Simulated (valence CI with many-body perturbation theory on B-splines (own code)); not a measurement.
## Rn⁴⁺: calculated level list

Level of theory: relativistic CI+MBPT: four valence electrons over a frozen Dirac-Fock core [Xe] 4f14 5d10, a basis of 11 s, 11 p, 9 d, 7 f, 5 g, 2 h, 1 i functions for each j, with the one-electron correlation potential Σ1 (screened to all orders), the two-electron term Σ2, the three-electron term Σ3, Breit, model QED; selected single and double excitations, second order for the rest, scaled by the run's own slope (own B-spline code, finite nucleus).

No measured spectrum was set against this ion. As an estimate, levels hold to about 250 cm⁻¹ or 0.2 % of their energy and the worst to 1 %, as in measured heavy ions of charge 2 to 7; those with d or f electrons hold less well. Core correlation moves these levels by up to 15000 cm⁻¹, and in measured spectra 5 to 20 % of such shifts remained as error; rates that hang on mixing are uncertain with them. The list stops below the first excitations out of the core.

Levels 46 to 51 of 51, with energies above the lowest level, (6s^2 6p1/2^2) J=0. "Leading %" is the weight of the configuration and term that name the level; weights of strongly mixed levels are sums over their largest components and can fall short. In the jj column 3d3/2^4 stands for four electrons in 3d with j = 3/2. Lifetimes count E1, E2, E3, M1 and M2 decay at the calculated energies, and are blank where another channel may lead or the interval is too uncertain; long ones can be off by a factor of two.

| No. | Configuration | Term | J | E (cm⁻¹) | Leading % | Lifetime | Leading jj | g |
| --- | --- | --- | --- | --- | --- | --- | --- | --- |
| 46 | 5f 6s2 6p | 1D | 2 | 249870 | 71 | 5.27 ns | 5f7/2 6s^2 6p3/2 (87 %) | 1.013 |
| 47 | 6s 6p3 | 1P° | 1 | 253750 | 45 | 46.2 ps | 6s 6p3/2^3 (73 %) | 1.156 |
| 48 | 6s2 6p 7p | 3P | 1 | 268070 | 46 | 814 ps | 6s^2 6p3/2 7p1/2 (91 %) | 1.327 |
| 49 | 6s2 6p 7p | 3D | 2 | 268660 | 41 | 853 ps | 6s^2 6p3/2 7p1/2 (93 %) | 1.204 |
| 50 | 6s 6p2 6d | 5F | 1 | 271280 | 62 | 1.20 ns | 6s 6p1/2^2 6d3/2 (82 %) | 0.313 |
| 51 | 6s 6p2 6d | 5F | 2 | 272860 | 36 | 1.01 ns | 6s 6p1/2^2 6d3/2 (72 %) | 1.211 |

The run behind this needed 7.8 min of wall time on one thread of Intel Xeon at 2.3 GHz. The host was shared with other jobs, which can slow a run.
